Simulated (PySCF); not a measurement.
The metal is changed in MF3. Gas-phase values, no solvent. Multiplicities are imposed; where one is given, others were not computed.

Level of theory: B3LYP-D3(BJ)/def2-TZVP // TPSS-D3(BJ)/def2-SVP (PySCF). B3LYP has the VWN-RPA correlation part, as in Gaussian. 

```json
[
 {"species": "M = Ti, multiplicity 2", "coordination number": "3", "spin population on the central atom (Mulliken)": "1.02", "charge on the central atom (Mulliken) (e)": "1.43", "highest occupied spin orbital (eV)": "-6.94"},
 {"species": "M = Fe, multiplicity 4 ([Fe(F)3] (excited quartet))", "coordination number": "___", "spin population on the central atom (Mulliken)": "___", "charge on the central atom (Mulliken) (e)": "1.29", "highest occupied spin orbital (eV)": "-9.15"},
 {"species": "M = Fe, multiplicity 6", "coordination number": "3", "spin population on the central atom (Mulliken)": "4.22", "charge on the central atom (Mulliken) (e)": "1.44", "highest occupied spin orbital (eV)": "___"},
 {"species": "M = Zr, multiplicity 2 ([Zr(F)3])", "coordination number": "3", "spin population on the central atom (Mulliken)": "1.02", "charge on the central atom (Mulliken) (e)": "___", "highest occupied spin orbital (eV)": "-5.80"},
 {"species": "M = Pd, multiplicity 2 ([Pd(F)3])", "coordination number": "3", "spin population on the central atom (Mulliken)": "0.64", "charge on the central atom (Mulliken) (e)": "1.19", "highest occupied spin orbital (eV)": "___"},
 {"species": "M = Pt, multiplicity 2 ([Pt(F)3])", "coordination number": "___", "spin population on the central atom (Mulliken)": "0.70", "charge on the central atom (Mulliken) (e)": "1.06", "highest occupied spin orbital (eV)": "-9.04"}
]
```

Q: Complete the blanks.

A: 
- M = Fe, multiplicity 4 ([Fe(F)3] (excited quartet)), coordination number: 3
- M = Fe, multiplicity 4 ([Fe(F)3] (excited quartet)), spin population on the central atom (Mulliken): 2.73
- M = Fe, multiplicity 6, highest occupied spin orbital (eV): -10.20
- M = Zr, multiplicity 2 ([Zr(F)3]), charge on the central atom (Mulliken) (e): 1.41
- M = Pd, multiplicity 2 ([Pd(F)3]), highest occupied spin orbital (eV): -9.72
- M = Pt, multiplicity 2 ([Pt(F)3]), coordination number: 3
